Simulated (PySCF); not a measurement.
Assignment exercise: C$_{3}$H$_{7}$FO$_{2}$Si$_{2}$

Mapped SMILES: `[CH3:1][O:2][Si@@H:3]1[CH:4]=[C:5]([F:6])[SiH2:7][O:8]1` (H(Xn): hydrogen on atom n). Ha(Si7) is cis to O2 on the ring; Hb(Si7) is trans to O2 on the ring.

[PySCF 2.14: coordinates at the GFN2-xTB level; shieldings: GIAO PBE0/pcSseg-1; in vacuum; equivalent nuclei averaged; no relativistic terms; a single conformation]

Referencing at the same level of theory: 13C (186.93 ppm) and 1H (31.72 ppm) against TMS.

(1) Assign these signals to the numbered atoms. 13C{1H} NMR (computed): δ 192.2, 125.1, 52.8.

(2) Assign these signals to the numbered atoms. 1H NMR (600 MHz, computed): δ 6.13 (m, 1H), 5.23 (m, 1H), 5.21 (m, 1H), 5.12 (m, 1H), 4.06 (s, 3H).

Results:

(1) 
```tsv
δ (ppm)	atoms	environment	reason
192.2	C5	fully substituted alkene carbon	–
125.1	C4	alkene CH	the olefinic region
52.8	C1	methyl carbon bonded to O	deshielded by the electronegative neighbour
```

(2) 
```tsv
δ (ppm)	atoms	environment	reason
6.13	H(C4)	hydrogen on an alkene CH	a vinylic proton, deshielded by the sp2 carbon and the C=C anisotropy
5.23	H(Si3)	hydrogen on a silicon bonded to C, 2 O, in a 5-membered ring	–
5.21	Ha(Si7)	hydrogen on a silicon bonded to C, O, in a 5-membered ring	–
5.12	Hb(Si7)	hydrogen on a silicon bonded to C, O, in a 5-membered ring	–
4.06	H(C1)	hydrogen on a methyl carbon bonded to O	its carbon carries O, hence the downfield position
```

H(Si3) and Ha(Si7); Ha(Si7) and Hb(Si7) lie closer than the usual error of such a calculation, so a measured spectrum could show them in the other order.

Splittings by 19F in the carbon and heteronuclear signals aren't shown, as no couplings were computed. Shifts are as computed. Against solution values, carbons near 30 ppm lie about +3 ppm off and those near 130 ppm about +5 ppm. Of 1309 compounds with measured shifts, 239 miss one by over three times the rms of a fit or turn the order of signals round; such compounds aren't used in these exercises. Multiplicities follow the n + 1 count of equivalent neighbours, as no J values were calculated; m marks all less simple cases, F and P coupling included.

Run time: the PBE0/pcSseg-1 NMR shielding run behind this (15 atoms in its input) needed 31 s of wall time on one thread of Arm Neoverse V1, with a peak memory of 0.89 GiB. The host was shared, so the time is rough.
